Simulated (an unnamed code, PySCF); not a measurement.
Reaction R1 → P1, each structure at its B3LYP-D3(BJ)/def2-TZVP stationary point, reached from a drawn start; harmonic modes at that level show minima.
R1, ClGeH7OSi (SMILES Cl.[SiH3][O][GeH3]) (charge 0, multiplicity 1):
```
atom    x (Å)    y (Å)    z (Å)
----  -------  -------  -------
Si     1.6298  -0.1696  -0.2207
O      0.0388   0.0667   0.1571
Ge    -1.4837  -0.2647  -0.7561
H      1.9849   0.5943  -1.4406
H      2.4284   0.3012   0.9283
H      1.8883  -1.6077  -0.4710
H     -1.5266  -1.7744  -1.0356
H     -2.6008   0.1990   0.1792
H     -1.4186   0.5479  -2.0580
Cl    -0.6369   1.3130   2.9336
H     -0.3036   0.7944   1.7836
```
P1, ClGeH7OSi (SMILES [OH][GeH3].[SiH3]Cl) (charge 0, multiplicity 1):
```xyz
11

Si    -1.94897    -0.01101     0.87508
Cl    -1.30049    -1.97720     0.65400
H     -3.01130    -0.03910     1.90124
H     -2.48550     0.45903    -0.41147
H     -0.81822     0.80822     1.34259
O      0.36540     0.03384    -1.34563
Ge     1.96285     0.33168    -0.57752
H      0.10502    -0.89277    -1.29405
H      2.15946     1.84550    -0.71111
H      1.91739    -0.10628     0.89860
H      3.05437    -0.45192    -1.33162
```

P less R. No zero-point or thermal terms; no spin–orbit coupling. One arrangement of each flexible species, with no search for the lowest. No counterpoise correction.

Frozen-core correlation throughout. In cc and def2 sets filled d and f shells under p-block atoms count as core. CBS: X⁻³ extrapolation of the correlation energy, Hartree–Fock from the larger set.

Run with the unnamed code; PySCF for the D3/D4 terms. All values are computed, each at the level named.

PBE/def2-TZVPPD gives 90.7 meV for the reaction energy.

Question: How do the other levels lie against it? Give each less PBE: PBE-D3(BJ)/def2-TZVPPD, r2SCAN/def2-TZVPPD, B3LYP/def2-TZVPPD, wB97M-V/def2-TZVPPD, B2PLYP/def2-TZVPPD, MP2/CBS(def2-TZVPPD, def2-QZVPPD), MP2/CBS(def2-TZVPPD, def2-QZVPPD) + ΔCCSD(T)/def2-TZVPPD.

Answer: PBE-D3(BJ)/def2-TZVPPD -4.0; r2SCAN/def2-TZVPPD 43.3; B3LYP/def2-TZVPPD 96.1; wB97M-V/def2-TZVPPD 31.9; B2PLYP/def2-TZVPPD 107.0; MP2/CBS(def2-TZVPPD, def2-QZVPPD) 70.7; MP2/CBS(def2-TZVPPD, def2-QZVPPD) + ΔCCSD(T)/def2-TZVPPD 70.7 meV. 6 of 7 lie above PBE; the widest gap is to B2PLYP/def2-TZVPPD.
